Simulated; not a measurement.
Bh, 107 electrons, occupied as [Rn] 5f14 6d5 7s2.

All-electron calculation, scalar-relativistic Kohn-Sham, SCAN, spin-polarised, spherical densities, finite nucleus; open shells are filled with parallel spins first (spin-orbit coupling, left out, can overturn this in heavy ions); meta-GGA in the generalised Kohn-Sham scheme; Fermi nuclear charge, rms radius 5.97 fm (estimated from 0.836 A^(1/3) + 0.57 fm). Program: a radial shooting solver on a logarithmic mesh with Libxc functionals.

Energy parts (hartree):
total: -41486.0985
kinetic: 52916.4830
electron-nucleus: -108781.5838
Hartree: 15005.5101
exchange-correlation: -626.5079

Orbitals (lengths in bohr, moments of r in powers of bohr; <r^-3> diverges for s and p1/2; r(90%) holds 90 % of the orbital's charge):
orbital  occ.  eigenvalue (hartree)  <r^-3>  r(90%)
1s up       1             -6248.475       -  0.0202
1s down     1             -6248.475       -  0.0202
2s up       1             -1245.562       -  0.0707
2s down     1             -1245.559       -  0.0707
2p up       3             -965.1283   93320  0.0725
2p down     3             -965.1252   93320  0.0725
3s up       1             -329.9558       -   0.172
3s down     1             -329.9548       -   0.172
3p up       3             -254.3890   24100   0.187
3p down     3             -254.3877   24100   0.187
3d up       5             -203.7660    2255   0.177
3d down     5             -203.7634    2255   0.177
4s up       1             -91.90663       -   0.355
4s down     1             -91.90223       -   0.355
4p up       3             -67.35719    6848   0.397
4p down     3             -67.35401    6848   0.397
4d up       5             -47.98049   601.3   0.419
4d down     5             -47.97653   601.2   0.419
4f up       7             -29.35135   140.2   0.415
4f down     7             -29.34724   140.2   0.415
5s up       1             -22.55379       -   0.699
5s down     1             -22.54061       -   0.700
5p up       3             -14.54500    1863   0.805
5p down     3             -14.53610    1861   0.805
5d up       5              -7.64606   142.4   0.935
5d down     5              -7.63863   142.4   0.934
5f up       7              -1.33787   21.50    1.28
5f down     7              -1.31585   21.76    1.27
6s up       1              -3.56514       -    1.50
6s down     1              -3.52112       -    1.49
6p up       3              -1.63147   306.1    1.93
6p down     3              -1.56449   311.8    1.92
6d up       5              -0.20175   10.34    3.38
7s up       1              -0.30042       -    4.16
7s down     1              -0.22518       -    4.52

The highest occupied level is 6d up at -5.490 eV. The electron density at the nucleus is 2.566e+07 e/bohr^3 (large components only). Spin moment in Bohr magnetons: 5.

Empty levels of this run are not shown, since the potential may be unsettled where no density lies.

The run behind this took 0.79 s of wall time on one thread (processor not recorded).
